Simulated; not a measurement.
Consider the formal exchange of groups at the Al–Si bond: `[SiH3][CH2][AlH][SiH3]` + BH₃ → `[BH2][AlH][CH2][SiH3]` + SiH₄.

Computed with an electronic-structure code on PBE0-D4/def2-TZVP structures; ΔE is electronic, products minus reactants. CCSD(T)/CBS adds triple-zeta CCSD(T) − MP2 to the extrapolated MP2 energy (def2 sets, frozen cores). This one scheme is used for every species. DFT in def2-TZVPP. B3LYP here is the variant with VWN-RPA as its local correlation; programs differ in this. Each species was taken in one conformer, which may not be the lowest.

`[SiH3][CH2][AlH][SiH3]`:

```xyz
13

Si    2.467   -0.392   -0.622
C     0.874    0.511   -0.280
Al   -0.622   -0.635    0.249
Si   -2.807    0.402    0.697
H     3.578    0.516   -1.024
H     2.904   -1.135    0.593
H     2.269   -1.381   -1.717
H     1.030    1.255    0.513
H     0.570    1.084   -1.165
H    -0.406   -2.205    0.381
H    -3.866   -0.566    1.099
H    -3.300    1.129   -0.510
H    -2.692    1.416    1.787
```

BH₃:

```xyz
4

B     0.000    0.000    0.000
H     1.156    0.268    0.126
H    -0.799    0.425    0.778
H    -0.357   -0.693   -0.904
```

`[BH2][AlH][CH2][SiH3]`:

```xyz
12

B     0.882   -0.316   -2.496
Al    1.244    0.159   -0.463
C    -0.158    0.905    0.684
Si   -1.196   -0.400    1.518
H     0.471   -1.388   -2.850
H     1.072    0.456   -3.395
H     2.674   -0.108    0.194
H    -0.831    1.544    0.101
H     0.305    1.521    1.463
H    -0.336   -1.331    2.302
H    -1.916   -1.214    0.497
H    -2.211    0.171    2.445
```

SiH₄:

Cartesian coordinates in Å:
```
Si 0.000 0.000 0.000
H 1.142 -0.883 0.346
H -1.233 -0.510 0.650
H -0.187 0.014 -1.473
H 0.278 1.378 0.477
```

```json
{"level": "PBE-D4", "ΔE (kJ/mol)": "28.4", "difference from CCSD(T)/CBS": "1.4"}
{"level": "r2SCAN-D4", "ΔE (kJ/mol)": "26.8", "difference from CCSD(T)/CBS": "-0.2"}
{"level": "PBE0-D4", "ΔE (kJ/mol)": "29.8", "difference from CCSD(T)/CBS": "2.8"}
{"level": "B3LYP-D4", "ΔE (kJ/mol)": "26.5", "difference from CCSD(T)/CBS": "-0.5"}
{"level": "ωB97X-V", "ΔE (kJ/mol)": "26.1", "difference from CCSD(T)/CBS": "-0.9"}
{"level": "ωB97M-V", "ΔE (kJ/mol)": "24.0", "difference from CCSD(T)/CBS": "-3.0"}
{"level": "B2PLYP", "ΔE (kJ/mol)": "25.6", "difference from CCSD(T)/CBS": "-1.4"}
{"level": "PBE", "ΔE (kJ/mol)": "26.8", "difference from CCSD(T)/CBS": "-0.2"}
{"level": "r2SCAN", "ΔE (kJ/mol)": "26.3", "difference from CCSD(T)/CBS": "-0.7"}
{"level": "PBE0", "ΔE (kJ/mol)": "28.3", "difference from CCSD(T)/CBS": "1.3"}
{"level": "B3LYP", "ΔE (kJ/mol)": "24.0", "difference from CCSD(T)/CBS": "-3.0"}
{"level": "HF/def2-TZVPP", "ΔE (kJ/mol)": "24.3", "difference from CCSD(T)/CBS": "-2.7"}
{"level": "MP2/def2-TZVPP", "ΔE (kJ/mol)": "27.9", "difference from CCSD(T)/CBS": "0.9"}
{"level": "SCS-MP2/def2-TZVPP", "ΔE (kJ/mol)": "25.9", "difference from CCSD(T)/CBS": "-1.1"}
{"level": "CCSD/def2-TZVPP", "ΔE (kJ/mol)": "25.6", "difference from CCSD(T)/CBS": "-1.4"}
{"level": "CCSD(T)/def2-TZVPP", "ΔE (kJ/mol)": "26.3", "difference from CCSD(T)/CBS": "-0.7"}
{"level": "HF/def2-QZVPP", "ΔE (kJ/mol)": "24.0", "difference from CCSD(T)/CBS": "-3.0"}
{"level": "MP2/def2-QZVPP", "ΔE (kJ/mol)": "28.1", "difference from CCSD(T)/CBS": "1.1"}
{"level": "SCS-MP2/def2-QZVPP", "ΔE (kJ/mol)": "26.2", "difference from CCSD(T)/CBS": "-0.8"}
{"level": "HF/CBS(def2)", "ΔE (kJ/mol)": "23.9", "difference from CCSD(T)/CBS": "-3.1"}
{"level": "MP2/CBS(def2)", "ΔE (kJ/mol)": "28.5", "difference from CCSD(T)/CBS": "1.5"}
{"level": "CCSD/CBS(def2)", "ΔE (kJ/mol)": "26.2", "difference from CCSD(T)/CBS": "-0.8"}
{"level": "CCSD(T)/CBS", "ΔE (kJ/mol)": "27.0", "difference from CCSD(T)/CBS": "0"}
```

Largest T1 diagnostic among the species: 0.012.

CCSD(T)/CBS has its own doubt, a few kJ/mol and more with outer-core shells, so smaller differences from it don't rank the levels.

Wall times of runs on species here (4 to 13 atoms): B97M-V/def2-TZVPP single point (3 runs), 1.1 to 15 s each on 2 threads; PBE0-D4/def2-TZVPP single point (4 runs), 0.45 to 6 s each on 2 to 4 threads; r2SCAN-D4/def2-TZVPP single point (4 runs), 0.9 to 9.5 s each on 2 to 4 threads; PBE0-D4/def2-TZVP vibrational analysis (3 runs), 3.5 s to 3.5 min each on 2 threads; PBE0-D4/def2-TZVP relaxation (4 runs), 2 to 36 s each on 2 to 4 threads; CCSD(T)/def2-TZVPP single point (4 runs), 0.85 s to 9.5 min each on 2 to 4 threads. They ran on Arm Neoverse N1 or Arm Neoverse V2 (where recorded). Some hosts were shared with other jobs. The program was a development build.
